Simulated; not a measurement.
Relaxation of Nb3C3 with UKS PBE0-D4/def2-SVP.

```sh
$ dft run in.yaml --threads 4 --pin off --events-out ev --progress --plain --max-ram 4787MiB
```

```yaml
crystal:
  periodic: [false, false, false]
  atoms:
    - {symbol: Nb, position_ang: [0.425990, 1.464500, -0.073880]}
    - {symbol: Nb, position_ang: [0.611000, -1.121450, 0.429290]}
    - {symbol: Nb, position_ang: [-1.081560, 0.511890, 1.835760]}
    - {symbol: C, position_ang: [0.539310, 0.862650, -2.108990]}
    - {symbol: C, position_ang: [-1.065790, -1.452500, 1.478910]}
    - {symbol: C, position_ang: [0.571040, -0.265090, -1.561090]}
basis:
  gaussian: {orbitals: def2-SVP}
magnetization: {spin_polarized: true, initial_magnetization: 1}
hamiltonian: {xc: pbe0, dispersion: d4}
scf: {lower_state_search: "off"}
output: {orbitals: {seedname: orbitals}}
relax: {f_tol: 0.02, max_steps: 100}
```

It took 45 s on 4 threads of Arm Neoverse V2 on a shared host.

Positions (Å) and forces (eV/Å) at steps 1, 2, 3, 4, 5, 6, 7, 8 of 8:

```xyz
6
step=1 energy=-7747.2011 eV
Nb    0.426    1.464   -0.074    0.027   -3.185   -0.488
Nb    0.611   -1.121    0.429   -1.215    1.227    0.301
Nb   -1.082    0.512    1.836    0.114   -1.940   -1.021
C     0.539    0.863   -2.109   -0.278    3.182   -0.869
C    -1.066   -1.452    1.479    1.757    2.956   -1.041
C     0.571   -0.265   -1.561   -0.405   -2.242    3.117
6
step=2 energy=-7747.8896 eV
Nb    0.435    1.274   -0.034    0.556    2.036   -0.244
Nb    0.643   -1.048    0.444    0.456   -1.412   -0.079
Nb   -1.095    0.507    1.773   -0.385   -1.125   -0.462
C     0.508    0.883   -2.076   -0.170    0.423   -0.071
C    -1.002   -1.348    1.391   -0.136    0.866    0.400
C     0.511   -0.268   -1.497   -0.321   -0.787    0.455
6
step=3 energy=-7748.1159 eV
Nb    0.532    1.324   -0.013    0.214    0.227   -0.357
Nb    0.682   -1.075    0.453    0.342   -0.604   -0.132
Nb   -1.137    0.494    1.662   -0.439    0.018    0.043
C     0.464    0.878   -2.040   -0.080    0.247    0.104
C    -0.978   -1.347    1.387    0.142    0.257   -0.122
C     0.437   -0.274   -1.448   -0.179   -0.145    0.465
6
step=4 energy=-7748.1820 eV
Nb    0.630    1.337    0.015    0.138   -0.338   -0.454
Nb    0.765   -1.119    0.460   -0.763    0.483    0.047
Nb   -1.203    0.510    1.558    0.148    0.077   -0.177
C     0.394    0.870   -1.984   -0.058    0.093    0.264
C    -0.938   -1.316    1.330    0.371   -0.417   -0.064
C     0.353   -0.282   -1.379    0.165    0.102    0.384
6
step=5 energy=-7748.2092 eV
Nb    0.677    1.331    0.012   -0.044   -0.154   -0.273
Nb    0.756   -1.112    0.467    0.048   -0.124    0.005
Nb   -1.211    0.504    1.493   -0.195    0.338    0.129
C     0.364    0.880   -1.964    0.043    0.013    0.172
C    -0.925   -1.330    1.347    0.140   -0.210   -0.088
C     0.340   -0.273   -1.354    0.007    0.137    0.055
6
step=6 energy=-7748.2143 eV
Nb    0.679    1.327    0.007   -0.016   -0.016   -0.102
Nb    0.757   -1.117    0.465   -0.008   -0.047    0.010
Nb   -1.219    0.509    1.490   -0.044    0.072    0.027
C     0.364    0.883   -1.959    0.014    0.041    0.077
C    -0.918   -1.332    1.349    0.053   -0.035   -0.036
C     0.337   -0.271   -1.351    0.001   -0.015    0.024
6
step=7 energy=-7748.2151 eV
Nb    0.684    1.327    0.005   -0.012    0.006   -0.018
Nb    0.759   -1.121    0.465   -0.013   -0.006    0.013
Nb   -1.223    0.512    1.484    0.016   -0.016   -0.010
C     0.359    0.885   -1.953    0.008    0.032    0.013
C    -0.915   -1.332    1.347    0.007    0.015   -0.004
C     0.336   -0.271   -1.348   -0.007   -0.030    0.006
6
step=8 energy=-7748.2151 eV
Nb    0.683    1.327    0.004   -0.003    0.010    0.002
Nb    0.759   -1.121    0.465   -0.004   -0.002    0.002
Nb   -1.223    0.512    1.483    0.008   -0.006   -0.005
C     0.361    0.885   -1.952   -0.001    0.011    0.003
C    -0.914   -1.332    1.347   -0.001    0.005    0.000
C     0.334   -0.271   -1.347    0.001   -0.018   -0.002
```

In the def2 sets Nb takes a core potential; there is no spin–orbit coupling. Another isomer (doublet) lies 0.44 eV lower at PBE0-D4/def2-TZVP; other spin states weren't run for this one.
